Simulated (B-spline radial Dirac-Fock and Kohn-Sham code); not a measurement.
## Relative intensities of the L1 lines, Ta to Th

These are calculated numbers from an atomic code on a B-spline grid; the model is one-electron (LDA, Dirac) transition rates at Dirac-Fock energies. Each entry is the share of the radiative L1 rate in per cent; values in brackets are the Scofield rates tabulated in xraylib.

```
 Z  element          Lβ4          Lβ3          Lγ2          Lγ3  radiative width (eV)
73       Ta  32.5 (32.6)  41.5 (41.5)  7.93 (7.97)  10.7 (10.7)                 0.763
74        W  32.6 (32.8)  41.0 (41.0)  8.00 (8.04)  10.6 (10.7)                 0.817
75       Re  32.8 (32.9)  40.5 (40.5)  8.08 (8.12)  10.6 (10.6)                 0.873
76       Os  32.9 (33.0)  40.1 (40.0)  8.16 (8.19)  10.6 (10.6)                 0.932
77       Ir  33.0 (33.1)  39.6 (39.5)  8.23 (8.28)  10.5 (10.6)                 0.995
78       Pt  33.1 (33.2)  39.1 (39.0)  8.32 (8.36)  10.5 (10.5)                  1.06
79       Au  33.3 (33.4)  38.6 (38.5)  8.40 (8.44)  10.5 (10.5)                  1.13
80       Hg  33.4 (33.5)  38.0 (38.0)  8.48 (8.52)  10.4 (10.4)                  1.20
81       Tl  33.5 (33.6)  37.5 (37.4)  8.55 (8.60)  10.4 (10.4)                  1.28
82       Pb  33.6 (33.7)  36.9 (36.8)  8.63 (8.68)  10.3 (10.3)                  1.36
83       Bi  33.7 (33.8)  36.3 (36.2)  8.70 (8.75)  10.2 (10.3)                  1.45
84       Po  33.8 (33.9)  35.7 (35.6)  8.77 (8.83)  10.2 (10.2)                  1.54
85       At  33.9 (34.0)  35.0 (35.0)  8.85 (8.90)  10.1 (10.1)                  1.64
86       Rn  34.0 (34.1)  34.4 (34.3)  8.92 (8.97)  10.0 (10.0)                  1.74
87       Fr  34.1 (34.2)  33.8 (33.7)  8.99 (9.05)  9.91 (9.93)                  1.85
88       Ra  34.3 (34.4)  33.1 (33.0)  9.07 (9.12)  9.82 (9.83)                  1.96
89       Ac  34.4 (34.5)  32.5 (32.4)  9.14 (9.20)  9.72 (9.73)                  2.07
90       Th  34.5 (34.6)  31.8 (31.7)  9.22 (9.28)  9.61 (9.62)                  2.20
```
